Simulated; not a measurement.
Mt, configuration [Rn] 5f14 6d7.25 7s1.75 (fractional occupations, a model configuration). Calculated with a radial shooting solver on a logarithmic mesh with Libxc functionals: scalar-relativistic Kohn-Sham, LDA (Slater exchange, Perdew-Wang correlation), spin-polarised, spherical densities, finite nucleus; open shells are filled with parallel spins first (spin-orbit coupling, left out, can overturn this in heavy ions); Fermi nuclear charge, rms radius 6.02 fm (estimated from 0.836 A^(1/3) + 0.57 fm).

Local quantities along the radius. ELF = 1/(1 + alpha^2) is the electron localisation function; alpha = (tau - tau_W)/tau_unif compares the Pauli kinetic energy density with that of the uniform gas (summed over spins); 4 pi r^2 rho is in e/bohr. tau is taken from the large components.

r (bohr)    ELF    alpha  4 pi r^2 rho
0.000631  1.000  0.01326         35.14
0.000862  1.000  0.01637         49.28
0.001187  1.000  0.02115         68.09
0.001622  0.999  0.02854         90.61
0.002216  0.998  0.04102         116.1
0.003027  0.996  0.06397         141.5
0.004135  0.988   0.1106         161.4
0.005649  0.956   0.2157         169.5
0.00778   0.814   0.4779         162.2
0.01063   0.497    1.007         147.3
0.01452   0.334    1.411         145.2
0.01984   0.494    1.012         173.9
0.0271    0.725   0.6157         216.4
0.03702   0.707   0.6436         221.2
0.05099   0.405    1.211         184.8
0.06965   0.441    1.127         192.4
0.09516   0.693   0.6655         224.6
0.13      0.478    1.045         176.5
0.1776    0.414    1.189         155.6
0.2426    0.705   0.6470         168.3
0.3341    0.404    1.215         93.28
0.4565    0.459    1.086         68.51
0.6236    0.629   0.7673         62.19
0.852     0.460    1.083         35.45
1.164     0.502   0.9967         19.39
1.603     0.486    1.029         9.663
2.19      0.431    1.150         4.497
2.992     0.385    1.263         1.789
4.087     0.187    2.086        0.4602
5.583     0.025    6.265       0.06057
7.628     0.001    38.01      0.003332

On this mesh the ELF has minima near r = 0.015, 0.059, 0.15, 0.39, 1.00 bohr, which separate the shells, and maxima near 0.032 (0.75), 0.095 (0.69), 0.24 (0.70), 0.62 (0.63), 1.4 (0.52).

Run time: the calculation behind this took 0.36 s (wall time) on one thread of Arm Neoverse V2. The host was shared with other jobs, which can slow a run.
